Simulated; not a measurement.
Valence configurations of Bk II (all share [Rn]). Method: scalar-relativistic Kohn-Sham, PBE, spin-polarised, spherical densities, finite nucleus; open shells are filled with parallel spins first (spin-orbit coupling, left out, can overturn this in heavy ions); Fermi nuclear charge, rms radius 5.82 fm (estimated from 0.836 A^(1/3) + 0.57 fm); computed with a radial shooting solver on a logarithmic mesh with Libxc functionals. Energies are relative to 5f9 7s1; eigenvalues in eV for spin up.

| valence | E (eV) | moment (Bohr magnetons) | e(5f) | e(6d) | e(7p) | e(7s) |
|---|---|---|---|---|---|---|
| 5f9 7s1 | 0.000 | 6 | -11.201 | - | - | -9.648 |
| 5f8.5 6d0.5 7s1 | 0.925 | 7 | -13.270 | -7.749 | - | -10.139 |
| 5f9 6d0.5 7s0.5 | 1.323 | 6 | -10.658 | -6.676 | - | -9.350 |
| 5f8 7s2 | 1.354 | 6 | -16.859 | - | - | -10.809 |
| 5f8.5 7s1 7p0.5 | 2.065 | 7 | -14.701 | - | -6.263 | -10.922 |
| 5f8 6d1 7s1 | 2.319 | 8 | -15.379 | -8.444 | - | -10.576 |
| 5f10 | 2.460 | 4 | -6.538 | - | - | - |
| 5f9 6d1 | 2.671 | 6 | -10.151 | -6.355 | - | - |
| 5f9 7p1 | 4.281 | 6 | -12.792 | - | -6.261 | - |
| 5f7 6d2 7s1 | 6.599 | 10 | -19.701 | -9.762 | - | -11.318 |

NIST lists [Rn] 5f9 7s1 as the ground configuration; this level of theory agrees among the configurations tried. The energies are those of spherical high-spin densities, not of single terms.

Time and hardware: 10 timed runs behind this took 0.47 to 0.51 s of wall time each (median 0.49 s), on one thread (processor not recorded).
